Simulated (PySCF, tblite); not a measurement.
Isomers of C5H9F3Si2, one GFN2-xTB conformer each. Single-point energies are computed at PBE0/pcSseg-1 (PySCF, gas phase, no added dispersion term), electronic only.

| SMILES | GFN2-xTB relative energy (kcal/mol) |
| --- | --- |
| CC#CC([SiH3])([SiH3])C(F)(F)F | 3.6 |
| FC(F)(F)C[C@H]1C=C[SiH2][SiH2]1 | 0.0 |

Conformers: `[F:1][C:2]([F:3])([F:4])[CH2:5][C@H:6]1[CH:7]=[CH:8][SiH2:9][SiH2:10]1` with C2–C5–C6–C7 165°, C5–C6–C7–C8 140°, C7–C8–Si9–Si10 -6°, C8–Si9–Si10–C6 10°, C5–C6–Si10–Si9 -138°.

Problem. What does PBE0/pcSseg-1 give for the same structures?

Solution. 
```csv
SMILES,PBE0/pcSseg-1 E (Eh),PBE0/pcSseg-1 (kcal/mol),GFN2-xTB (kcal/mol),point group
FC(F)(F)C[C@H]1C=C[SiH2][SiH2]1,-1073.63439,0.0,0.0,C1
CC#CC([SiH3])([SiH3])C(F)(F)F,-1073.57246,38.9,3.6,–
```

Both levels put the same isomer lowest. As drawn, the lower has an Si–Si bond and a C=C bond outside aromatic rings, which the higher lacks; the higher has a C≡C bond, which the lower lacks.

Problem. Which frontier levels, dipoles and rotational constants go with these structures?

Solution. 
```tsv
SMILES	HOMO (eV, PBE0/pcSseg-1)	LUMO (eV)	dipole (D)	A, B, C (MHz)
FC(F)(F)C[C@H]1C=C[SiH2][SiH2]1	-7.79	-0.52	2.05	2235, 513.6, 459.4
CC#CC([SiH3])([SiH3])C(F)(F)F	-7.38	0.14	2.62	1075, 736.7, 700.3
```

Problem. What happens when harmonic zero-point energies from GFN2-xTB frequencies are added?

Solution. 
```
                         SMILES  ZPE (kcal/mol)  electronic (kcal/mol)  with ZPE (kcal/mol)
FC(F)(F)C[C@H]1C=C[SiH2][SiH2]1            77.3                    0.0                  0.0
  CC#CC([SiH3])([SiH3])C(F)(F)F            72.0                   38.9                 33.6
```

The zero-point energies span 5.3 kcal/mol. The order is unchanged.

Wall time of the runs with 19 atoms in the input: PBE0/pcSseg-1 NMR shielding in PySCF (2 runs), 54 to 60 s each. They ran on one thread of Arm Neoverse V1. The times give a sense of scale. The hosts were shared with other jobs, which can slow a run.
